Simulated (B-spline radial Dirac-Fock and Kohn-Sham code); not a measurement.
Scattering functions of Lr¹⁹⁺

System: lawrencium as Lr¹⁹⁺, [Xe] 4f14 5d10 5f4 6s2.

Calculated with a radial B-spline solver, using Dirac-Fock densities. f₀ is the Fourier transform of the spherical electron density, S the Waller-Hartree incoherent function, and s = sin θ/λ. The electron scattering factor follows from the Mott-Bethe formula f_e = 0.023934 Å⁻¹·(Z − f₀)/s².

| s (Å⁻¹) | f₀ | S | f_e (Å) |
| --- | --- | --- | --- |
| 0 | 84.000 | 0.000 | – |
| 0.06 | 83.573 | 0.397 | 129.159 |
| 0.07 | 83.420 | 0.538 | 95.640 |
| 0.08 | 83.244 | 0.698 | 73.882 |
| 0.1 | 82.825 | 1.076 | 48.287 |
| 0.13 | 82.035 | 1.771 | 29.691 |
| 0.16 | 81.062 | 2.598 | 20.510 |
| 0.2 | 79.507 | 3.856 | 14.057 |
| 0.24 | 77.695 | 5.234 | 10.515 |
| 0.3 | 74.596 | 7.400 | 7.553 |
| 0.37 | 70.593 | 9.928 | 5.666 |
| 0.46 | 65.198 | 13.047 | 4.276 |
| 0.56 | 59.340 | 16.352 | 3.332 |
| 0.7 | 52.019 | 20.789 | 2.490 |
| 0.86 | 45.257 | 25.536 | 1.869 |
| 1.06 | 38.868 | 30.911 | 1.366 |
| 1.32 | 32.687 | 37.022 | 0.966 |
| 1.63 | 26.904 | 42.794 | 0.685 |
| 2.01 | 21.348 | 48.158 | 0.484 |
| 2.48 | 16.752 | 53.578 | 0.336 |
| 3.07 | 13.652 | 59.319 | 0.227 |
| 3.79 | 11.357 | 64.680 | 0.153 |
| 4.68 | 8.865 | 69.086 | 0.103 |

f₀ starts at the number of electrons, 84, and has fallen to half at s ≈ 0.96 Å⁻¹. The sum of ⟨r²⟩ over the electrons is 16.19 bohr². For an ion f_e diverges as s goes to zero, because of the net charge.
